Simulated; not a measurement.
All-electron atom: the ytterbium ion Yb4+ in [Kr] 4d10 4f13 5s1 5p6 (not the ground configuration).

Calculated with a radial shooting solver on a logarithmic mesh with Libxc functionals: Dirac Kohn-Sham, PBE, spin-unpolarised, spherical densities, finite nucleus; open shells fill j = l - 1/2 first; Fermi nuclear charge, rms radius 5.3108 fm.

Energy parts (hartree):
total: -14069.1928
kinetic: 15625.4024
electron-nucleus: -34811.6906
Hartree: 5410.0212
exchange-correlation: -292.9259

Orbitals (lengths in bohr, moments of r in powers of bohr):
orbital,occ.,eigenvalue (hartree),<r^2>
1s1/2,2,-2249.134,0.0005300
2s1/2,2,-382.4244,0.008153
2p1/2,2,-364.8973,0.005860
2p3/2,4,-326.4203,0.007072
3s1/2,2,-87.67013,0.05360
3p1/2,2,-79.92490,0.04945
3p3/2,4,-71.75823,0.05620
3d3/2,4,-58.56083,0.04401
3d5/2,6,-56.77655,0.04588
4s1/2,2,-18.77616,0.2688
4p1/2,2,-15.63942,0.2796
4p3/2,4,-13.78901,0.3168
4d3/2,4,-8.62506,0.3542
4d5/2,6,-8.28742,0.3687
5s1/2,1,-3.75715,1.538
5p1/2,2,-2.86239,1.879
5p3/2,4,-2.60149,2.148
4f5/2,6,-1.99224,0.6480
4f7/2,7,-1.94012,0.6708

The highest occupied level is 4f7/2 at -52.793 eV. The density falls to 0.001 e/bohr^3 at r = 2.96 bohr.

Timing: the calculation behind this took 0.2 s (wall time) on one thread (processor not recorded).
